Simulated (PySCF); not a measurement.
**How the electrostatic solvation energy scales with the dielectric constant**

System: H$_{3}$AsF$_{2}$OSi, singlet, at a GFN2-xTB geometry. Level: HF/6-31G (PySCF). Sums are taken with unrounded values, so a last digit can differ.

IEF-PCM at a fixed geometry gives E(solvent) - E(gas) = -11.75 kcal/mol in dimethylsulfoxide (ε = 46.826). Other solvents: acetonitrile (ε = 35.688), 2-propanol (ε = 19.264).

**Question.** Estimate the other solvents by scaling with f(ε) = (ε - 1)/(2ε + 1) (Onsager, for a dipole).

**Answer.** f = 0.4842 for dimethylsulfoxide; each estimate is -11.75 × f(ε)/0.4842.
| solvent | f(ε) | estimate (kcal/mol) | IEF-PCM run (kcal/mol) |
|---|---|---|---|
| acetonitrile | 0.4793 | -11.63 | -11.62 |
| 2-propanol | 0.4621 | -11.21 | -11.19 |
The scaling leaves out higher multipoles, the cavity's shape and the solute's polarisation. Cavity and dispersion terms are in neither column.
